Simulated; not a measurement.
Species: C$_{6}$H$_{12}$N, charge 0, multiplicity 2. It need not be the lowest isomer of its formula. 
Geometry from a B3LYP-D3(BJ)/def2-TZVP optimisation:
```xyz
19

C     -1.8222     0.2431     0.1082
C     -1.2221    -1.1627     0.1528
C      0.2280    -1.1402     0.6385
C      1.0947    -0.2093    -0.2335
C      0.4890     1.2089    -0.2435
C     -0.9609     1.1885    -0.7300
N      2.4634    -0.1975     0.2029
H     -1.8968     0.6346     1.1289
H     -2.8397     0.2073    -0.2881
H     -1.8174    -1.8099     0.8013
H     -1.2594    -1.6051    -0.8483
H      0.6541    -2.1450     0.6306
H      0.2655    -0.7823     1.6739
H      1.0765    -0.5928    -1.2604
H      0.5316     1.6130     0.7746
H      1.0990     1.8593    -0.8729
H     -0.9845     0.8687    -1.7771
H     -1.3719     2.2006    -0.7045
H      2.4608     0.1642     1.1656
```
Charge 0, spin multiplicity 2.

Dipole moments at this geometry, in debye (magnitudes).

| level | program | dipole (D) |
|---|---|---|
| PBE/def2-TZVPD | unnamed code | 2.39 |
| B97M-V/def2-TZVPD | unnamed code | 2.24 |
| HSE06/def2-TZVPD | unnamed code | 2.28 |
| wB97X-V/def2-TZVPD | unnamed code | 2.29 |
| CCSD(T)/aug-cc-pVDZ | unnamed code | ? |

**Question.** Some entries are withheld; supply them.

**Answer.** 
- CCSD(T)/aug-cc-pVDZ, dipole (D): 2.24
